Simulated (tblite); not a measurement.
Run record: tight-binding relaxation, `C=C(C)[C@@H](/N=C/C)[SiH2]Br`.

Computed with GFN2-xTB geometry optimisation, gas phase (tblite 0.8.0). Start geometry: from a force field or distance geometry. The input is one job of a driver script: a line of settings, then coordinates in Å.

Command:
```bash
OMP_NUM_THREADS=1 python probes_run.py task.json out
```

Input:
```
{"job": {"kind": "relax", "xc": "GFN2-xTB", "basis": "xTB"}, "charge": 0, "multiplicity": 1}
C     -1.396300     0.118000     1.974300
C     -1.106100    -0.137400     0.681300
C     -1.599300    -1.400000     0.028000
C     -0.206700     0.800700    -0.126400
N      0.926200     0.026100    -0.676000
C      1.878600    -0.202200     0.145800
C      3.097400    -0.964000    -0.282700
Si    -1.066300     1.737300    -1.539900
Br    -2.619800     3.071500    -0.678000
H     -2.036500    -0.548000     2.563600
H     -1.047300     1.011000     2.477300
H     -2.244600    -1.159600    -0.833300
H     -2.215400    -2.003600     0.718900
H     -0.772200    -2.021200    -0.318500
H      0.182000     1.598300     0.533400
H      1.859000     0.142900     1.210600
H      3.190800    -1.855500     0.349400
H      3.025000    -1.265500    -1.329300
H      3.979600    -0.338100    -0.123900
H     -1.730700     0.808000    -2.498600
H     -0.106400     2.598000    -2.276500
```

Q: What does the run print?

A: 
```
step      E/eV     max force
  0    -753.66974    1.652
  1    -753.74167    1.141
  2    -753.78328    0.351
  3    -753.79772    0.321
  4    -753.81004    0.397
  5    -753.82204    0.324
  6    -753.83042    0.218
  7    -753.83500    0.158
  8    -753.83739    0.123
  9    -753.83935    0.097
... (106 lines left out)
116    -753.97483    0.011
117    -753.97486    0.013
118    -753.97489    0.015
119    -753.97492    0.013
120    -753.97497    0.011
121    -753.97501    0.012
122    -753.97503    0.012
123    -753.97506    0.012
124    -753.97508    0.011
125    -753.97510    0.009
```

«max force» is the largest atomic force in eV/Å.

Q: From which step on does the largest force stay under 0.1 eV/Å, and how much energy is left to gain from there?

A: From step 72 (0.084 eV/Å), 11.7 meV above the end.

In short: energy lowered by 7.0 kcal/mol over 125 steps; largest atomic force 0.009 eV/Å at the end.

Q: Where do the atoms end?

A: 0.520 Å rms from the input after alignment:
```
atom  x, y, z in Å
C1    -1.8643    0.1970    1.9476
C2    -1.2923   -0.1816    0.8153
C3    -1.7396   -1.3797    0.0375
C4    -0.1631    0.6085    0.2157
N5     0.8647   -0.2469   -0.2820
C6     2.0679   -0.0532    0.0187
C7     3.1491   -0.9128   -0.5282
Si8   -0.7392    1.5711   -1.3343
Br9   -2.5043    2.7872   -0.7711
H10   -2.6845   -0.3538    2.3743
H11   -1.5474    1.0731    2.4882
H12   -2.3632   -1.0707   -0.8031
H13   -2.3223   -2.0488    0.6648
H14   -0.8757   -1.9088   -0.3589
H15    0.2204    1.3254    0.9667
H16    2.3853    0.7607    0.6912
H17    3.7072   -1.3718    0.2868
H18    2.7269   -1.6876   -1.1620
H19    3.8453   -0.3069   -1.1075
H20   -1.1656    0.6955   -2.4118
H21    0.2857    2.5210   -1.7485
```

Hardware: one thread, Arm Neoverse V1 (aarch64), no GPU, shared host. Cost: 1.4 s.
Labels such as C1 count atoms from 1, the log's own numbers from 0.
